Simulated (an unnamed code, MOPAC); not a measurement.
Si29H32(CH3)4 nanodot, groups spread as far apart as possible, neutral singlet in the gas phase. The geometry has D2d symmetry (within 0.05 Å) and had no frequency check at the DFT level, so a distortion to lower symmetry isn't ruled out.

Cartesian coordinates (Å):
```xyz
77

Si     0.0000     0.0000     0.0000
Si    -1.3604    -1.3514     1.3562
Si    -1.3603     1.3595    -1.3482
Si     1.3524    -1.3696    -1.3460
Si     1.3686     1.3612     1.3380
Si    -2.7517    -2.7343     0.0455
Si    -2.7243    -0.0065    -2.7036
Si    -2.7084     0.0224     2.7198
Si    -2.7349     2.7509    -0.0290
Si    -0.0208    -2.7270    -2.7009
Si     0.0050    -2.7067     2.7209
Si     0.0045     2.7067    -2.7216
Si     0.0117     2.7260     2.7017
Si     2.7351    -2.7519    -0.0257
Si     2.7087    -0.0133    -2.7188
Si     2.7255    -0.0029     2.7024
Si     2.7508     2.7358     0.0091
Si    -4.0791    -1.4664    -1.4384
Si    -4.0609     1.4936     1.4653
Si    -1.4925    -4.0709    -1.4376
Si    -1.4858    -1.4807    -4.0668
Si    -1.4535     1.4892     4.0760
Si    -1.4555     4.0797     1.4438
Si     1.4669    -4.0696     1.4666
Si     1.4763    -1.4573     4.0772
Si     1.4608     1.4489    -4.0864
Si     1.4851     4.0603    -1.4794
Si     4.0704    -1.4843     1.4515
Si     4.0702     1.4561    -1.4719
H     -3.5966     0.8740    -3.5713
H     -3.5812    -0.8529     3.5923
H      0.8549    -3.6059    -3.5668
H     -0.8758    -3.5735     3.5939
H     -0.8766     3.5784    -3.5893
H      0.8979     3.5994     3.5625
H      3.5765    -0.8998    -3.5848
H      3.6034     0.8785     3.5634
H     -4.7168    -2.4355    -2.4089
H     -5.1946    -0.7422    -0.7327
H     -5.1892     0.7802     0.7690
H     -4.6813     2.4683     2.4414
H     -2.4657    -4.6995    -2.4100
H     -0.7788    -5.1933    -0.7321
H     -2.4639    -2.4532    -4.6842
H     -0.7728    -0.7730    -5.1861
H     -2.4223     2.4680     4.6981
H     -0.7386     0.7781     5.1920
H     -2.4169     4.7212     2.4194
H     -0.7344     5.1924     0.7305
H      0.7442    -5.1911     0.7688
H      2.4356    -4.6992     2.4428
H      0.7653    -0.7347     5.1883
H      2.4471    -2.4298     4.7057
H      0.7403     0.7306    -5.1941
H      2.4340     2.4161    -4.7196
H      0.7777     5.1915    -0.7815
H      2.4543     4.6769    -2.4634
H      4.6951    -2.4520     2.4318
H      5.1957    -0.7769     0.7443
H      5.1888     0.7366    -0.7661
H      4.7037     2.4170    -2.4531
C     -3.8321    -3.8068     1.1940
H     -4.4965    -4.4672     0.6013
H     -4.4596    -3.1614     1.8415
H     -3.1913    -4.4381     1.8423
C      3.8368     3.8176     1.1435
H      4.4681     3.1776     1.7925
H      3.1990     4.4535     1.7902
H      4.4976     4.4738     0.5421
C     -3.8158     3.8301    -1.1706
H     -4.4521     3.1886    -1.8133
H     -3.1753     4.4567    -1.8237
H     -4.4717     4.4952    -0.5737
C      3.8083    -3.8392    -1.1669
H      3.1633    -4.4711    -1.8105
H      4.4688    -4.4995    -0.5697
H      4.4395    -3.2023    -1.8191
```
Charge 0, spin multiplicity 1.

All levels are single points at this geometry (PBE-D3(BJ)/def2-SVP); Pople sets use spherical d functions. Orbital energies aren't observables, and empty levels follow the basis.

PBE0-D3(BJ)/def2-SVP in the unnamed code gives HOMO (eV) = -6.98.

Task: Estimate the HOMO (eV) from each of these levels: PBE-D3(BJ)/def2-SVP in the unnamed code; AM1 in MOPAC; PM3 in MOPAC; PM6 in MOPAC; PM7 in MOPAC.

Result: 
```tsv
level	HOMO (eV)
PBE-D3(BJ)/def2-SVP in the unnamed code	-6.01
AM1 in MOPAC	-9.53
PM3 in MOPAC	-8.31
PM6 in MOPAC	-8.23
PM7 in MOPAC	-9.24
```
